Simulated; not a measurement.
Problem. The mean radii <r> (bohr) of the occupied orbitals of an atom or ion are listed with their occupations. Method: scalar-relativistic Kohn-Sham, LB94 model potential, spin-polarised, spherical densities, finite nucleus; Fermi nuclear charge, rms radius of each element as measured or else 0.836 A^(1/3) + 0.57 fm; computed with a radial shooting solver on a logarithmic mesh with Libxc functionals.

orbital  occ.      <r>
1s up       1  0.01454
1s down     1  0.01454
2s up       1  0.06098
2s down     1  0.06098
2p up       3  0.05613
2p down     3  0.05613
3s down     1   0.1550
3s up       1   0.1549
3p down     3   0.1572
3p up       3   0.1571
3d down     5   0.1417
3d up       5   0.1416
4s up       1   0.3030

Name the element and its charge. Open shells, if any, are filled with parallel spins first.

Solution. Z = 88, radium, charge +59: Ra59+ in [Ar] 3d10 4s1. The 1s radius gives Z: for a bare nucleus <r> = (2 gamma + 1)/(2Z) with gamma = sqrt(1 - (Z/c)^2), 0.01439 bohr for Z = 88, and screening makes it slightly larger (0.01454 here). The occupations add up to 29, and the charge is Z minus that.

Cost: the run behind this needed 0.24 s (wall time) on one thread (processor not recorded).
